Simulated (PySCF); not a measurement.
# Core-level binding energies of Ga(THF)H3

Ga(THF)H3, C₄H₁₁GaO.
Geometry (PBE0-D3(BJ)/def2-SVP, Å), atoms numbered from 1 in this order:
```xyz
17
C4H11GaO angstrom
Ga     0.2082    0.3637   -2.3971
O      0.4251    0.7386   -0.3144
C      1.2332   -0.1828    0.4271
C      0.2619   -1.0099    1.2842
C     -1.1107   -0.3654    1.0295
C     -0.7488    0.9935    0.4569
H      1.9386    0.3970    1.0442
H      1.8083   -0.7723   -0.2993
H      0.2664   -2.0691    0.9943
H      0.5433   -0.9559    2.3456
H     -1.6742   -0.9405    0.2806
H     -1.7280   -0.2896    1.9355
H     -1.4995    1.4325   -0.2128
H     -0.4997    1.7250    1.2463
H      1.7292    0.4981   -2.7940
H     -0.7995    1.5403   -2.7044
H     -0.3824   -1.1038   -2.2620
```

The calculation used delta-SCF UKS SCAN, pcX-2 on the ionised atom, pcseg-1 elsewhere, spin-free X2C (PySCF 2.14.0). Binding energies are ΔSCF values: E(core-ionised, relaxed orbitals) − E(ground state) at a fixed geometry, referred to the vacuum level.

Question: What binding energy does each computed site have?

Answer: 
```json
{"atom(s)": "C4/C5", "bonded to": "2 C and 2 H", "level": "C 1s", "binding energy (eV)": "291.29", "above the level's lowest (eV)": "0.00", "count": "2"}
{"atom(s)": "C3/C6", "bonded to": "O, C and 2 H", "level": "C 1s", "binding energy (eV)": "292.66", "above the level's lowest (eV)": "+1.37", "count": "2"}
{"atom(s)": "O2", "bonded to": "2 C and Ga", "level": "O 1s", "binding energy (eV)": "539.40", "above the level's lowest (eV)": "0.00", "count": "1"}
```

The listed C 1s values span 1.37 eV, from C4/C5 (bonded to 2 C and 2 H) to C3/C6 (bonded to O, C and 2 H).

Question: What is the longest wavelength that can ionise C 1s of C3/C6 vertically?

Answer: λ = hc/E = 12398.42 eV Å / 292.66 eV = 42.365 Å.

Question: Give the binding energy of C 1s of C3/C6 in hartree and in kJ/mol.

Answer: 292.66 eV = 10.7551 Eh = 28237 kJ/mol.

One atom of each set of topologically equivalent atoms was ionised and stands for the set; in this conformer not all members are related by symmetry, and their own values weren't computed. No level of gallium is listed. Geometry: PBE0-D3(BJ)/def2-SVP, one conformer, isolated molecule.

Cost: the PySCF run behind this (17 atoms in its input) took 95 s of wall time on one thread of Intel Xeon at 2.5 GHz, with a peak memory of 0.73 GiB. The host was shared with other jobs.
